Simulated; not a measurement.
The numbers below are computed, except where a source is named.
Task: Pa17+, configuration [Xe] 4f14 5d6 (the NIST ground configuration). Level of theory: scalar-relativistic Kohn-Sham, BLYP, spin-polarised, spherical densities, finite nucleus; open shells are filled with parallel spins first (spin-orbit coupling, left out, can overturn this in heavy ions); Fermi nuclear charge, rms radius 5.6995 fm (a radial shooting solver on a logarithmic mesh with Libxc functionals). Some entries of the table are withheld. Estimate them.

| orbital | occ. | eigenvalue (hartree) | r(max) (bohr) | <r^2> (bohr^2) |
|---|---|---|---|---|
| 1s up | 1 | -4161.199 | 0.008290 | 0.0002701 |
| 1s down | 1 | -4161.199 | 0.008290 | 0.0002701 |
| 2s up | 1 | -784.8393 | 0.04913 | 0.004040 |
| 2s down | 1 | -784.8044 | 0.04913 | 0.004040 |
| 2p up | 3 | -656.9627 | 0.04184 | 0.003590 |
| 2p down | 3 | -656.9328 | 0.04184 | 0.003590 |
| 3s up | 1 | -206.3909 | 0.1389 | 0.02586 |
| 3s down | 1 | -206.3758 | 0.1389 | 0.02586 |
| 3p up | 3 | -170.7652 | 0.1414 | 0.02760 |
| 3p down | 3 | -170.7488 | 0.1414 | 0.02760 |
| 3d up | 5 | -139.2451 | 0.1155 | 0.02296 |
| 3d down | 5 | -139.2187 | 0.1155 | 0.02296 |
| 4s up | 1 | -61.01138 | 0.3094 | 0.1195 |
| 4s down | 1 | -60.97860 | 0.3094 | 0.1195 |
| 4p up | 3 | -49.33438 | 0.3299 | 0.1389 |
| 4p down | 3 | -49.30362 | 0.3300 | 0.1388 |
| 4d up | 5 | -37.38269 | 0.3329 | 0.1514 |
| 4d down | 5 | -37.34640 | 0.3330 | 0.1512 |
| 4f up | 7 | -24.65907 | (1) | 0.1508 |
| 4f down | 7 | -24.61932 | (2) | 0.1502 |
| 5s up | 1 | -22.20496 | 0.6399 | 0.4953 |
| 5s down | 1 | -22.04242 | 0.6381 | 0.4929 |
| 5p up | 3 | -18.44645 | 0.7049 | 0.6070 |
| 5p down | 3 | -18.26136 | 0.7031 | 0.6054 |
| 5d up | 5 | -14.32430 | (3) | 0.7684 |
| 5d down | 1 | -14.13206 | (4) | 0.7706 |

Result: 
(1) 4f up r(max) (bohr): 0.2895
(2) 4f down r(max) (bohr): 0.2895
(3) 5d up r(max) (bohr): 0.7814
(4) 5d down r(max) (bohr): 0.7800

Cost: the calculation behind this took 0.26 s on one thread (processor not recorded).
